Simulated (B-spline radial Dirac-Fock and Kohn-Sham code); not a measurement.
Auger decay of the 4d3/2 hole in Th⁺

System: Th⁺ in the configuration 1s2 2s2 2p6 3s2 3p6 3d10 4s2 4p6 4d10 4f14 5s2 5p6 5d10 6s2 6p6 6d1 7s2.

Input of the calculation (task.json; shells as n, l, electrons):

```json
{"items": [{
  "Z": 90,
  "q": 1,
  "cfg": [[1, 0, 2], [2, 0, 2], [2, 1, 6], [3, 0, 2], [3, 1, 6], [3, 2, 10], [4, 0, 2], [4, 1, 6], [4, 2, 10], [4, 3, 14], [5, 0, 2], [5, 1, 6], [5, 2, 10], [6, 0, 2], [6, 1, 6], [6, 2, 1], [7, 0, 2]],
  "A": 232,
  "rrms": 5.7848,
  "do": ["binding", "quiet", "decay"],
  "holes": ["K", "L1", "L2", "L3", "M1", "M2", "M3", "M4", "M5", "N1", "N2", "N3", "N4", "N5", "N6", "N7"]
}]}
```

Launch: `python xray_run.py task.json out`

These are calculated numbers from a radial B-spline solver; the model is independent-particle radiative and Coulomb Auger rates from relativistic LDA hole-state orbitals, with Dirac-Fock energies. Kinetic energies are configuration averages from the vacuum level; the two-hole energies are estimated from single-hole states.

```
transition  kinetic energy (eV)  width (meV)  share (%)
   N4-N6O1                33.50          751       12.5
   N4-N7O1                42.77         57.1        0.9
   N4-N6O2                97.20          652       10.8
   N4-N7O2                106.2          106        1.8
   N4-N6O3                145.1          821       13.6
   N4-N7O3                154.4         52.4        0.9
   N4-N6O4                242.5          794       13.2
   N4-N6O5                249.6          833       13.8
   N4-N7O4                251.5          859       14.2
   N4-O1O4                290.7         77.1        1.3
   N4-N6P1                298.4          150        2.5
   N4-N6P2                320.0          113        1.9
   N4-N6P3                329.3          132        2.2
   N4-O3O4                400.2          108        1.8
   N4-O4O4                496.1         67.3        1.1
   N4-O4O5                502.9          133        2.2
```

Coster-Kronig rates are the weakest part of this model and often come out 1.5 to 2.5 times too large. The listed channels hold 95 % of the non-radiative rate. Summed by principal shells, of 6.03 eV in all: NNO 82.3 %, NOO 8.7 %, NNP 7.5 %, NOP 1.0 %, NNQ 0.5 %.
